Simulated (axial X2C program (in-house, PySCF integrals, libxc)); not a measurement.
AsAt: a run with one poor setting

Calculated with an axial X2C code built on PySCF integrals. Spin-free means the one-electron spin-free X2C Hamiltonian. Basis: At dyall-v2z [10s12p9d5f], As dyall-v2z [7s8p5d] (cores contracted in-house); Gaussian nuclei, density fitting, unrestricted open shells. Masses: At 209.987 u, As 74.922 u.

One setting of this run was spoiled on purpose, so its numbers are not properties of AsAt. Level: PBE0, scalar-relativistic; state M_S = 1, Λ = 0 (beyond evenly filled blocks: π+α, π-α).

| R (Å) | E − E(lowest point) (eV) | SCF iterations |
| --- | --- | --- |
| 2.326 | 0.6425 | 11 |
| 2.433 | 0.2198 | 10 |
| 2.514 | 0.0607 | 10 |
| 2.594 | 0.0000 | 9 |
| 2.674 | 0.0118 | 6 |
| 2.768 | 0.0893 | 9 |
| 2.861 | 0.2101 | 9 |
| 2.982 | 0.3973 | 10 |
| 3.129 | 0.6437 | 10 |
| 3.342 | 0.9996 | 11 |

Fit: Re 2.618 Å, ωe 224.0 cm⁻¹, residual 0.38 microhartree, De 2.01 eV.

Output at the reference distance:

```
spin-free X2C-1e  PBE0
basis functions 182  fitting functions 1104  grid points 236
iter        total energy     max residual
   1     -25134.120057323     1.54e-01
   2     -25134.120495736     4.86e-04
   3     -25134.120497356     5.15e-04
   4     -25134.120497506     6.72e-05
   5     -25134.120497539     6.06e-05
   6     -25134.120497545     1.14e-05
converged
one-electron -35476.26279254  Coulomb 10292.08424632  exact exchange -124.35118983  xc functional -380.69251042  nuclear repulsion 555.10174893
```

Problem. Which setting was spoiled?
A. integration grid too coarse
B. density fitting set too sparse
C. virtual space cut too low
D. too few iterations allowed
E. an excited determinant was followed

Solution. A. Integration grid too coarse: 20 radial and 6 angular points an atom against the usual 100 and 30 (atoms up to Ar take three quarters of the radial points).

Of two timed runs behind this (inputs of 2 atoms), the shorter needed 7.8 s of wall time and the longer 34 s, on one thread of Arm Neoverse N1. The hosts were shared with other jobs.
